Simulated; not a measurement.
`C[SiH](F)[SiH2]F` + H₂O → `O[SiH](F)[SiH2]F` + CH₄ at 700 K and 1 bar (formal hydrolysis of the Si–C bond).

Program: an electronic-structure code. Geometries: PBE0-D4/def2-TZVP. ΔE: electronic, gas phase. CCSD(T)/CBS is the MP2 limit (def2-TZVPP, def2-QZVPP) plus CCSD(T) − MP2 in def2-TZVPP, frozen cores. This one scheme is used for every species. Each species was taken in one conformer, which may not be the lowest.

```csv
species,CCSD(T)/CBS energy (Eh),H − E (kJ/mol),S (J/(mol·K))
`C[SiH](F)[SiH2]F`,-819.53717,266.8,503.9
H₂O,-76.37941,80.5,218.4
`O[SiH](F)[SiH2]F`,-855.49429,200.9,480.5
CH₄,-40.46206,145.9,224.0
```

H − E and S are ideal-gas, rigid-rotor, harmonic terms from PBE0-D4/def2-TZVP, for one conformer and one mirror image of each species. 1 Eh = 2625.50 kJ/mol, R = 8.31446 J/(mol·K).

Q: By hand: ΔE, ΔH, ΔS and ΔG.

A: ΔE = (-855.49429) + (-40.46206) − (-819.53717) − (-76.37941) = -0.03977 Eh = -104.4 kJ/mol. Δ(H − E) = 200.9 + 145.9 − 266.8 − 80.5 = -0.5, so ΔH = -104.9 kJ/mol. ΔS = 480.5 + 224.0 − 503.9 − 218.4 = -17.8 J/(mol·K). ΔG = -104.9 − 700 × (-17.8)/1000 = -92.4 kJ/mol.

Q: By hand: the equilibrium constant, and the temperature at which ΔG would vanish if ΔH and ΔS stayed fixed.

A: log₁₀ K = −ΔG/(RT ln 10) = 6.9. ΔG = 0 at ΔH/ΔS = 5893 K, far beyond where these terms or the molecules hold.

ΔH outweighs TΔS. A doubt of 5 kJ/mol in ΔE shifts log₁₀ K by 0.4 here. Other conformers and mirror images would add mixing entropy, several J/(mol·K) or more a flexible species. Modes under 60 cm⁻¹, often nearly free rotors, make the harmonic entropy too high. These are equilibria of isolated gas molecules and say nothing of rates. Largest T1 diagnostic: 0.012 (customary marks: 0.02 for closed shells, 0.045 for open ones).

Wall times of runs on species here (3 to 11 atoms): PBE0-D4/def2-TZVPP single point (4 runs), 0.2 to 2.9 s each on 2 to 4 threads; PBE0-D4/def2-TZVP relaxation (4 runs), 0.8 to 34 s each on 2 to 4 threads; MP2/def2-QZVPP single point (2 runs), 12 to 20 s each on 4 threads; CCSD(T)/def2-TZVPP single point (4 runs), 0.3 s to 2.7 min each on 2 to 4 threads. They ran on Arm Neoverse V1 or Arm Neoverse V2 (where recorded). Some hosts were shared, so the times are rough. The program was a development build.
